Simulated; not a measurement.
The numbers below are computed, except where a source is named.
Cf58+, 40 electrons, occupied as [Kr] 4d4.

Code: a radial shooting solver on a logarithmic mesh with Libxc functionals. Model: Dirac Kohn-Sham, LB94 model potential, spin-unpolarised, spherical densities, finite nucleus; open shells fill j = l - 1/2 first; Fermi nuclear charge, rms radius 5.84 fm (estimated from 0.836 A^(1/3) + 0.57 fm).

Energy parts (eV):
part                   energy
kinetic            1072234.05
electron-nucleus  -2043321.97
Hartree             153896.84
(The LB94 potential has no energy functional, so no total or exchange-correlation energy is given.)

Orbitals (lengths in bohr, moments of r in powers of bohr):
1s1/2: occ. 2; eigenvalue (eV) -138790.5; <r^2> 0.0002176; <1/r> 137.9
2s1/2: occ. 2; eigenvalue (eV) -29234.45; <r^2> 0.003162; <1/r> 35.44
2p1/2: occ. 2; eigenvalue (eV) -28421.48; <r^2> 0.002139; <1/r> 35.53
2p3/2: occ. 4; eigenvalue (eV) -23113.58; <r^2> 0.003291; <1/r> 24.59
3s1/2: occ. 2; eigenvalue (eV) -9870.282; <r^2> 0.02012; <1/r> 12.93
3p1/2: occ. 2; eigenvalue (eV) -9496.836; <r^2> 0.01788; <1/r> 12.87
3p3/2: occ. 4; eigenvalue (eV) -8223.164; <r^2> 0.02349; <1/r> 9.982
3d3/2: occ. 4; eigenvalue (eV) -7641.025; <r^2> 0.01741; <1/r> 9.862
3d5/2: occ. 6; eigenvalue (eV) -7390.097; <r^2> 0.01887; <1/r> 9.321
4s1/2: occ. 2; eigenvalue (eV) -4593.139; <r^2> 0.08084; <1/r> 6.061
4p1/2: occ. 2; eigenvalue (eV) -4425.023; <r^2> 0.07826; <1/r> 5.996
4p3/2: occ. 4; eigenvalue (eV) -4004.149; <r^2> 0.09586; <1/r> 4.975
4d3/2: occ. 4; eigenvalue (eV) -3746.717; <r^2> 0.08815; <1/r> 4.866
4d5/2: occ. 0; eigenvalue (eV) -3663.124; <r^2> 0.09283; <1/r> 4.671

The highest occupied level is 4d3/2 at -3746.7 eV. The density falls to 0.001 e/bohr^3 at r = 0.78 bohr. Summed over all electrons, <r^2> = 1.431 bohr^2, which gives a Langevin (diamagnetic) susceptibility term of -1.13 x 10^-6 cm^3/mol. The electron density at the nucleus is 1.029e+07 e/bohr^3. For comparison, the ionisation energy in NIST's Atomic Spectra Database is 3747 eV (theoretical). In exact Kohn-Sham theory the highest level is minus the ionisation energy, but local and semilocal functionals leave it too shallow, through self-interaction and a potential that decays too fast; potentials with the right tail come closer.

Beside tabulated values, note that spin-unpolarised runs miss the spin-polarisation part of the exchange energy of open shells.

Time and hardware: the run behind this took 0.13 s of wall time on one thread (processor not recorded).
